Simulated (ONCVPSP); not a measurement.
# PBE ONCV dataset for Ti (Z = 22), fully relativistic all-electron reference.

titanium (Ti), optimised norm-conserving Vanderbilt (ONCV), made with ONCVPSP 4.0.1 (PBE, fully relativistic). Core [Ar], reference 3d2 (charge +2). Waves: s scattering state at 0.25 Ha: rc 1.45 bohr, ncon 3, nbas 6, qcut 3.5 1/bohr, 2 projectors, debl 3.1 Ha; p scattering state at 0.15 Ha: rc 1.50 bohr, ncon 3, nbas 7, qcut 5.1 1/bohr, 2 projectors, debl 3.3 Ha; 3d: rc 1.65 bohr, ncon 5, nbas 10, qcut 11.2 1/bohr, 1 projector. Local part: polynomial inside 1.20 bohr (lpopt 2, dvloc0 1 Ha). Core correction: none.

Open shells are filled in proportion to 2j + 1.

All-electron outer shells of the reference configuration (PBE, scalar-relativistic, ld1.x):

```tsv
shell	level (eV)	outermost node (bohr)	outermost maximum (bohr)
3d	-19.68	–	0.97
```

Q: Does the generator finish with these settings?

A: No. ONCVPSP 4.0.1 stopped with "ERROR pspot: first pseudo wave function has node, program will stop": the optimised pseudo-wave of the first projector has a node, so the radial equation cannot be inverted for a potential. It happened in the s channel.

Cost: the ONCVPSP run behind this lasted 0.18 s of wall time on one thread (processor not recorded).
